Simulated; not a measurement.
`BC[SiH](O)F` + `[OH][AlH][CH2]S` → `B[O][AlH][CH2]S` + `C[SiH](O)F`  (ligand exchange at a B–C bond)

Isolated molecules relaxed with PBE0-D4/def2-TZVP; ΔE leaves out vibrations. CCSD(T)/CBS adds triple-zeta CCSD(T) − MP2 to the extrapolated MP2 energy (def2 sets, frozen cores). Functionals use def2-TZVPP. B3LYP here is the variant with VWN-RPA as its local correlation; programs differ in this. Each species was taken in one conformer, which may not be the lowest.

```tsv
level	ΔE (kJ/mol)	difference from CCSD(T)/CBS
r2SCAN-D4	-121.4	0.2
PBE0-D4	-118.8	2.8
B3LYP-D4	-129.1	-7.5
B2PLYP	-128.9	-7.3
PBE	-118.0	3.6
PBE0	-119.8	1.8
B3LYP	-131.4	-9.8
HF/def2-TZVPP	-141.1	-19.5
MP2/def2-TZVPP	-121.7	-0.1
SCS-MP2/def2-TZVPP	-126.0	-4.4
CCSD/def2-TZVPP	-125.1	-3.5
CCSD(T)/def2-TZVPP	-123.0	-1.4
HF/def2-QZVPP	-141.9	-20.3
SCS-MP2/def2-QZVPP	-125.5	-3.9
HF/CBS(def2)	-142.0	-20.4
MP2/CBS(def2)	-120.3	1.3
CCSD(T)/CBS	-121.6	0
```

Largest T1 diagnostic among the species: 0.013.

In def2-TZVPP, CCSD(T) changes the Hartree–Fock value by +18.1 kJ/mol (the triples alone add +2.1 kJ/mol) and MP2 changes it by +19.4 kJ/mol.

CCSD(T)/CBS has its own doubt, a few kJ/mol and more with outer-core shells, so smaller differences from it don't rank the levels.

Wall times of runs on species here (9 to 11 atoms): PBE0-D4/def2-TZVPP single point (4 runs), 2.5 to 4.1 s each; PBE0-D4/def2-TZVP vibrational analysis (3 runs), 1.8 to 2.5 min each. They ran on 2 to 4 threads of Arm Neoverse V1 or Arm Neoverse V2 (where recorded). Some hosts were shared with other jobs. The program was a development build.
